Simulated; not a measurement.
Consider the ligand exchange at a B–N bond: `BN(B)C` + `C=N` → `BN=C` + `BNC`.

Computed with an electronic-structure code on PBE0-D4/def2-TZVP structures; ΔE is electronic, products minus reactants. CCSD(T)/CBS adds triple-zeta CCSD(T) − MP2 to the extrapolated MP2 energy (def2 sets, frozen cores). This one scheme is used for every species. Functionals use def2-TZVPP. HSE06 is defined as in plane-wave codes.

`BN(B)C`:

```xyz
11

B     0.452    1.079    0.946
N     0.087   -0.014    0.120
B     0.550   -1.325    0.409
C    -0.774    0.193   -1.046
H     0.048    2.176    0.680
H     1.154    0.880    1.889
H     0.225   -2.229   -0.307
H     1.251   -1.497    1.358
H    -0.265   -0.119   -1.960
H    -1.037    1.246   -1.135
H    -1.692   -0.391   -0.955
```

`C=N`:

Cartesian coordinates in Å:
```
C -0.335 0.163 -0.117
N 0.804 -0.334 -0.331
H -0.793 0.279 0.872
H -0.925 0.510 -0.967
H 1.249 -0.617 0.543
```

`BN=C`:

Cartesian coordinates in Å:
```
B -0.149 -1.273 0.230
N 0.006 0.047 -0.009
C 0.147 1.260 -0.227
H -0.222 -1.647 1.364
H -0.207 -2.022 -0.702
H -0.715 1.921 -0.355
H 1.139 1.714 -0.301
```

`BNC`:

Z-matrix (Å, degrees):
```
C
N 1 1.444
H 1 1.090 2 109.0
H 1 1.094 2 111.6 3 119.5
H 1 1.094 2 111.6 3 -119.5
B 2 1.383 1 126.9 3 0.1
H 2 1.008 1 113.9 3 -179.9
H 6 1.197 2 118.8 1 180.0
H 6 1.199 2 118.9 1 -0.0
```

```csv
level,ΔE (kJ/mol),difference from CCSD(T)/CBS
LDA (SPW92),-63.2,-44.1
PBE-D4,-49.1,-30.0
revPBE-D4,-42.5,-23.4
BLYP-D4,-44.6,-25.5
r2SCAN-D4,-41.6,-22.5
B97M-V,-36.7,-17.6
r2SCANh-D4,-38.0,-18.9
r2SCAN0-D4,-33.0,-13.9
HSE06-D4,-37.4,-18.3
BHLYP-D4,-24.1,-5.0
CAM-B3LYP-D4,-33.3,-14.2
ωB97X-V,-23.1,-4.0
B2PLYP,-29.9,-10.8
PBE-QIDH,-24.2,-5.1
PBE,-51.4,-32.3
revPBE,-48.9,-29.8
BLYP,-49.6,-30.5
r2SCAN,-42.2,-23.1
PBE0,-38.8,-19.7
r2SCANh,-38.6,-19.5
r2SCAN0,-33.7,-14.6
HSE06,-39.3,-20.2
BHLYP,-26.9,-7.8
LC-ωPBE,-32.0,-12.9
RPA@PBE/def2-TZVPP,-9.2,9.9
HF/def2-SVP,-14.5,4.6
MP2/def2-SVP,-27.8,-8.7
CCSD/def2-SVP,-27.9,-8.8
CCSD(T)/def2-SVP,-30.2,-11.1
HF/def2-TZVPP,-6.0,13.1
MP2/def2-TZVPP,-16.8,2.3
SCS-MP2/def2-TZVPP,-13.9,5.2
CCSD/def2-TZVPP,-16.1,3.0
CCSD(T)/def2-TZVPP,-18.2,0.9
HF/def2-QZVPP,-5.7,13.4
MP2/def2-QZVPP,-17.2,1.9
SCS-MP2/def2-QZVPP,-14.3,4.8
HF/CBS(def2),-5.6,13.5
MP2/CBS(def2),-17.7,1.4
CCSD/CBS(def2),-17.1,2.0
CCSD(T)/CBS,-19.1,0
```

Largest T1 diagnostic among the species: 0.016.

Leaving LDA and LC-ωPBE aside and taking each functional with its dispersion term where it has one, the values spread over 26.0 kJ/mol, from PBE-D4 to ωB97X-V. LDA lies −11.8 kJ/mol from PBE without D4. At CCSD(T), def2-SVP lies −11.1 kJ/mol from the extrapolated value and def2-TZVPP +0.9 kJ/mol.

CCSD(T)/CBS has its own doubt, a few kJ/mol and more with outer-core shells, so smaller differences from it don't rank the levels.

Wall-clock times of runs on species here (5 to 11 atoms): CCSD(T)/def2-SVP single point (4 runs), 0.6 to 2.6 s each; BHLYP-D4/def2-TZVPP single point (4 runs), 0.85 to 2.1 s each; CAM-B3LYP-D4/def2-TZVPP single point (4 runs), 0.9 to 2.5 s each; r2SCAN-D4/def2-TZVPP single point (4 runs), 1.5 to 3.6 s each; MP2/def2-QZVPP single point (2 runs), 4.6 to 7.5 s each; PBE0-D4/def2-TZVP vibrational analysis (4 runs), 11 s to 1.9 min each. They ran on 2 to 4 threads of various AMD EPYC and Arm Neoverse processors (where recorded). Some hosts were shared, so the times are rough. The program was a development build.
